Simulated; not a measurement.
Values are calculated unless marked as measured or tabulated.
O II, configuration [He] 2s2 2p3. Level of theory: scalar-relativistic Kohn-Sham, PBE, spin-unpolarised, spherical densities, finite nucleus; Fermi nuclear charge, rms radius 2.6991 fm (a radial shooting solver on a logarithmic mesh with Libxc functionals).

Unscreened Slater integrals over Kohn-Sham orbitals (hartree).

F0(2p,2p): 0.83285
F2(2p,2p): 0.37671
F0(2p,2s): 0.83241
G1(2p,2s): 0.50681
F0(2p,1s): 1.1936
G1(2p,1s): 0.13159
F0(2s,2s): 0.83811
F0(2s,1s): 1.1882
G0(2s,1s): 0.088469
F0(1s,1s): 4.7264

Derived for the open shells (J is the average intra-shell exchange parameter used in DFT+U). 2p: J = F2/5 = 0.07534 hartree.

Cost: the run behind this took 0.06 s of wall time on one thread (processor not recorded).
